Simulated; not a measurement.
Compare A (`C=[C]1[SiH2][GeH2]1`) with its isomer B (`C#[C][GeH2][SiH3]`).

Isolated molecules relaxed with PBE0-D4/def2-TZVP; ΔE leaves out vibrations. CCSD(T)/CBS adds triple-zeta CCSD(T) − MP2 to the extrapolated MP2 energy (def2 sets, frozen cores). DFT in def2-TZVPP. B3LYP here is the variant with VWN-RPA as its local correlation; programs differ in this. For Ge outer-core shells are correlated without core-valence functions, which leaves a few kJ/mol of doubt a bond. Scalar relativity is left out up to krypton.

A:

Z-matrix (Å, degrees):
```
Si
C 1 1.861
Ge 1 2.327 2 54.9
H 1 1.485 2 117.8 3 -110.5
H 1 1.485 2 117.8 3 110.5
C 2 1.324 1 144.1 3 179.8
H 3 1.532 1 122.2 2 -99.1
H 3 1.532 1 122.2 2 99.1
H 6 1.089 2 121.8 1 0.2
H 6 1.088 2 122.4 1 -179.8
```

B:

```xyz
10

C    -2.5017   -0.7379   -0.9234
C    -1.5031   -0.0804   -0.7689
Ge    0.1003    0.9003   -0.4788
Si    1.4811   -0.3437    1.0092
H    -3.3885   -1.3116   -1.0661
H    -0.2816    2.2688    0.1071
H     0.7775    1.1132   -1.8419
H     1.7932   -1.6671    0.4114
H     0.7745   -0.5376    2.3012
H     2.7483    0.3960    1.2502
```

Task: Which is lower in electronic energy at CCSD(T)/CBS, and by how much? (Estimate.)

Result: Computed: B, by 6.9 kcal/mol.

Task: Give E(B) − E(A) in kcal/mol with B3LYP, PBE0-D4, r2SCAN-D4, B2PLYP, PBE-D4, HF/def2-TZVPP, MP2/def2-TZVPP. (Best estimate.)

Result: Computed: B3LYP -6.6, PBE0-D4 -0.8, r2SCAN-D4 -2.1, B2PLYP -8.2, PBE-D4 0.3, HF/def2-TZVPP -15.6, MP2/def2-TZVPP -9.0. The order is the other way round with PBE-D4.

Largest T1 diagnostic: 0.013.

From PBE to PBE0 (25 % exact exchange), in def2-TZVPP and without D4, E(B) − E(A) moves by −1.1 kcal/mol. The D4 term adds +0.9 kcal/mol with B3LYP and +0.4 kcal/mol with PBE0; it sums over pairs of atoms, weighted by their polarisabilities, and B3LYP, whose exchange is more repulsive, gets the larger term.

Wall-clock times of runs on species here (10 atoms): PBE-D4/def2-TZVPP single point (2 runs), 2.3 to 2.4 s each; PBE0-D4/def2-TZVPP single point (2 runs), 2.9 to 3 s each; r2SCAN-D4/def2-TZVPP single point (2 runs), 4.4 to 4.7 s each; PBE0-D4/def2-TZVP relaxation (2 runs), 17 to 21 s each; CCSD(T)/def2-TZVPP single point (2 runs), 1.8 to 2 min each. They ran on 4 threads of Arm Neoverse V1. The hosts were shared, and the program was a development build.
